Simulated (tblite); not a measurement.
Problem. Write Cartesian coordinates for InChI=1S/C5H10Cl2Si/c1-3(6)5(7)4-2-8-4/h3-5H,2,8H2,1H3/t3-,4-,5+/m1/s1 as optimised with GFN2-xTB.

Solution. 
```
atom  x, y, z in Å
C1    -2.288    0.031    0.509
C2    -1.467    0.181   -0.758
Cl3   -1.121    1.919   -1.026
C4    -0.131   -0.556   -0.745
Cl5   -0.529   -2.331   -0.796
C6     0.753   -0.260    0.416
C7     2.234   -0.651    0.289
Si8    1.957    1.207    0.363
H9    -3.249    0.525    0.389
H10   -1.775    0.474    1.358
H11   -2.458   -1.026    0.704
H12   -2.048   -0.142   -1.626
H13    0.396   -0.369   -1.685
H14    0.304   -0.536    1.363
H15    2.511   -1.114   -0.649
H16    2.645   -1.194    1.128
H17    2.082    1.959   -0.869
H18    2.175    1.889    1.624
```

Any rigid rotation of these coordinates is as good. Atoms count from 1 in this order. The C–C distances run from 1.488 Å (C4–C6, drawn single) to 1.537 Å (C6–C7, drawn single), a spread of 0.049 Å. Of the pairs four or more bonds apart, Cl3···Si8 is among the closest relative to their van der Waals radii: 3.45 Å, 90 % of the sum of Bondi's values. Si8 (SiH2 silicon) has angles from 48.0° to 118.9°. The C–Cl distances run from 1.792 Å (C2–Cl3, drawn single) to 1.821 Å (C4–Cl5, drawn single), a spread of 0.029 Å.

Bonds between heavy atoms (Å): C1–C2 1.517, C2–Cl3 1.792, C2–C4 1.526, C4–Cl5 1.821, C4–C6 1.488, C6–C7 1.537, C7–Si8 1.880, C6–Si8 1.899.

Computed geometry: GFN2-xTB, gas phase.

Point group: C1 (no symmetry element, even within 0.4 Å). Its GFN2-xTB frequencies are all real (lowest 50 cm⁻¹). One conformer, not necessarily the lowest (C1–C2–C4–Cl5 69°, C2–C4–C6–C7 -163°).

Wall-clock times with 18 atoms in the input: GFN2-xTB geometry optimisation, 1.2 s; GFN2-xTB harmonic vibrations run, 1.5 s. They ran on one thread of Arm Neoverse N1. Each time covers all that its run computed. The hosts were shared, so the times are rough.
